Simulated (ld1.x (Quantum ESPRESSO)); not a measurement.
## Scattering properties, TM potential for uranium

```
Element                 : uranium
Generator               : ld1.x (Quantum ESPRESSO) 7.5
Type                    : norm-conserving Troullier–Martins (Kleinman–Bylander form)
Functional              : PBE
Relativity              : scalar-relativistic
Frozen core             : [Xe] 4f14 5d10
Valence charge          : 14
Reference configuration : 5f3 6s2 6p6 6d1 7s0 7p0 (charge +2)
Partial waves           : 6p (bound): rc 3.20 bohr; 6d (bound): rc 4.00 bohr; 5f (bound): rc 1.35 bohr; 6s (bound): rc 2.70 bohr
Local potential         : the s channel
Core correction         : none
```

The phase is arctan(r·u′/u) with u = r·R(r), unwrapped; energies in Ry, scanned from -6 to 5 Ry. A pole is an energy at which the radial function vanishes at the test radius. The pseudo phase is shifted by a multiple of π to meet the all-electron one at the reference energy, and phase errors are pseudo minus all-electron; the curves can meet again beyond the range given. Levels narrower than the energy grid can be missing from the lists of poles.

For each channel, where are the poles, and over which energies does the pseudopotential scatter like the atom?

```json
{"channel": "s", "radius (bohr)": "4.36", "reference energy (Ry)": "-4.48", "poles, all-electron": "-4.47, -0.65, 2.61", "poles, pseudo": "-4.47, -1.29, 1.15, 4.79", "unbroken range about the reference energy with phases within 0.05 rad": "below -1.9", "phase error 1 Ry above the reference energy (rad)": "-0.000"}
{"channel": "p", "radius (bohr)": "4.36", "reference energy (Ry)": "-2.67", "poles, all-electron": "-2.65, 0.18, 3.76", "poles, pseudo": "-2.65, -0.09, 2.80", "unbroken range about the reference energy with phases within 0.05 rad": "below -1.2", "phase error 1 Ry above the reference energy (rad)": "-0.004"}
{"channel": "d", "radius (bohr)": "4.36", "reference energy (Ry)": "-1.04", "poles, all-electron": "-0.89, 1.57", "poles, pseudo": "-0.89, 1.39, 4.59", "unbroken range about the reference energy with phases within 0.05 rad": "below 0.0", "phase error 1 Ry above the reference energy (rad)": "-0.045"}
{"channel": "f", "radius (bohr)": "4.36", "reference energy (Ry)": "-1.20", "poles, all-electron": "-1.19, 0.81, 3.72", "poles, pseudo": "-1.19, 0.62, 3.51", "unbroken range about the reference energy with phases within 0.05 rad": "below -0.4", "phase error 1 Ry above the reference energy (rad)": "-0.229"}
```

Note: ghost state, extra bound levels that the all-electron valence spectrum of the same l lacks: s at -19.6 eV. A true bound ghost makes a file unfit for plane-wave use.

Phases in the d channel:

| E (Ry) | all-electron | pseudo |
| --- | --- | --- |
| -6.00 | 1.470 | 1.470 |
| -5.48 | 1.464 | 1.464 |
| -4.96 | 1.458 | 1.458 |
| -4.44 | 1.450 | 1.450 |
| -3.92 | 1.440 | 1.440 |
| -3.40 | 1.427 | 1.427 |
| -2.88 | 1.409 | 1.409 |
| -2.36 | 1.381 | 1.380 |
| -1.84 | 1.327 | 1.326 |
| -1.32 | 1.088 | 1.087 |
| -0.80 | -1.653 | -1.654 |
| -0.28 | -1.934 | -1.945 |
| 0.24 | -3.402 | -3.592 |
| 0.76 | -4.503 | -4.540 |
| 1.28 | -4.665 | -4.692 |
| 1.80 | -4.745 | -4.782 |
| 2.32 | -4.821 | -4.919 |
| 2.84 | -4.972 | -6.123 |
| 3.36 | -6.301 | -7.646 |
| 3.88 | -7.615 | -7.781 |
| 4.40 | -7.757 | -7.838 |
| 4.92 | -7.814 | -7.880 |

The phases are scanned on a grid, which can step over a narrow ghost, so a range of agreement may be shorter than given.

Timing: the calculation behind this took 6.8 s on one thread (processor not recorded).
